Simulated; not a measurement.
All-electron atom: the neptunium ion Np2+ in [Rn] 5f3 7p2 (not the ground configuration).

All-electron calculation, Dirac Kohn-Sham, PBE, spin-unpolarised, spherical densities, finite nucleus; open shells fill j = l - 1/2 first; Fermi nuclear charge, rms radius 5.7436 fm. Program: a radial shooting solver on a logarithmic mesh with Libxc functionals.

Energy parts (eV):
total: -785290.48
kinetic: 965916.94
electron-nucleus: -2028286.85
Hartree: 290337.55
exchange-correlation: -13258.12

Orbitals (lengths in bohr, moments of r in powers of bohr; <r^-3> diverges for s and p1/2; r(max) is where P^2 peaks):
orbital  occ.  eigenvalue (eV)    r(max)  <r^-3>      <r^2>   <1/r>
1s1/2       2        -118758.0  0.007973       -  0.0002542   124.8
2s1/2       2        -22292.19   0.04778       -   0.003737   31.65
2p1/2       2        -21528.07   0.03397       -   0.002566   31.64
2p3/2       4        -17489.55   0.04303   36750   0.003729   23.08
3s1/2       2        -5665.828    0.1349       -    0.02417   11.51
3p1/2       2        -5312.834    0.1247       -    0.02167   11.42
3p3/2       4        -4379.727    0.1427    9159    0.02778   9.158
3d3/2       4        -3813.979    0.1097    1632    0.02082   9.062
3d5/2       6        -3625.728    0.1144    1248    0.02244   8.610
4s1/2       2        -1471.146    0.3001       -     0.1119   4.934
4p1/2       2        -1310.504    0.2958       -     0.1113   4.827
4p3/2       4        -1065.888    0.3305    2430     0.1386   4.050
4d3/2       4        -808.3471    0.3181   407.0     0.1376   3.870
4d5/2       6        -763.4871    0.3280   302.8     0.1463   3.712
4f5/2       6        -424.9235    0.2784   75.22     0.1391   3.449
4f7/2       8        -413.1216    0.2827   70.30     0.1434   3.389
5s1/2       2        -347.1126    0.6219       -     0.4776   2.197
5p1/2       2        -284.0382    0.6390       -     0.5172   2.087
5p3/2       4        -225.2960    0.7107   581.7     0.6435   1.799
5d3/2       4        -132.3450    0.7657   81.14     0.8089   1.579
5d5/2       6        -123.5592    0.7890   59.55     0.8622   1.520
5f5/2       3         -26.3379    0.9965   7.249      1.970   1.026
5f7/2       0         -25.2570     1.015   6.638      2.062   1.003
6s1/2       2         -71.0079     1.312       -      2.240  0.9423
6p1/2       2         -52.0805     1.423       -      2.742  0.8442
6p3/2       4         -41.6456     1.603   100.6      3.517  0.7292
7p1/2       2         -13.9969     3.484       -      15.83  0.3337
7p3/2       0         -12.3197     3.871   16.90      19.28  0.3005

The highest occupied level is 7p1/2 at -13.997 eV. The configuration is held as typed, so some empty levels lie below it. The density falls to 0.001 e/bohr^3 at r = 5.04 bohr.

Timing: the calculation behind this needed 0.27 s of wall time on one thread (processor not recorded).
